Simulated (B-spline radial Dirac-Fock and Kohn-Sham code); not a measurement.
## Np⁶⁺: L3-M45M45 lines in intermediate coupling

System: neptunium as Np⁶⁺ in the configuration 1s2 2s2 2p6 3s2 3p6 3d10 4s2 4p6 4d10 4f14 5s2 5p6 5d10 5f1 6s2 6p6.

The computed values come from a radial finite-basis atomic code: ΔSCF Dirac-Fock with Breit, self-energy and vacuum polarisation, finite nucleus, configuration average. The two-hole levels come from diagonalising the Coulomb interaction among the jj configurations; intensities are independent-particle Coulomb rates. Kinetic energies are from the vacuum level. No correlation. Open outer shells are spectators and are not coupled to the holes.

| kinetic energy (eV) | J | leading jj holes (weight) | leading LS term (weight) |
| --- | --- | --- | --- |
| 9678.4 | 0 | M4M4 (1.00) | ³P0 (0.55) |
| 9709.3 | 2 | M4M4 (1.00) | ³F2 (0.64) |
| 9883.1 | 4 | M4M5 (1.00) | ¹G4 (0.84) |
| 9884.3 | 1 | M4M5 (1.00) | ³P1 (1.00) |
| 9890.1 | 2 | M4M5 (1.00) | ³P2 (0.51) |
| 9902.7 | 3 | M4M5 (1.00) | ³F3 (1.00) |
| 10048.2 | 0 | M5M5 (1.00) | ¹S0 (0.55) |
| 10074.4 | 2 | M5M5 (1.00) | ¹D2 (0.49) |
| 10085.4 | 4 | M5M5 (1.00) | ³F4 (0.84) |

The intensity is shared as follows: 9883.1 eV 47.3 %, 10085.4 eV 25.6 %, 9902.7 eV 8.0 %, 10074.4 eV 7.9 %, 9890.1 eV 6.1 %, 9709.3 eV 2.7 %, 10048.2 eV 1.5 %, 9678.4 eV 0.5 %, 9884.3 eV 0.5 %.

The strongest line, by its leading LS label ¹G4, lies at 9883.1 eV. The mean weight of the leading component is 1.00 in jj and 0.71 in LS coupling, so jj labels describe these levels better.
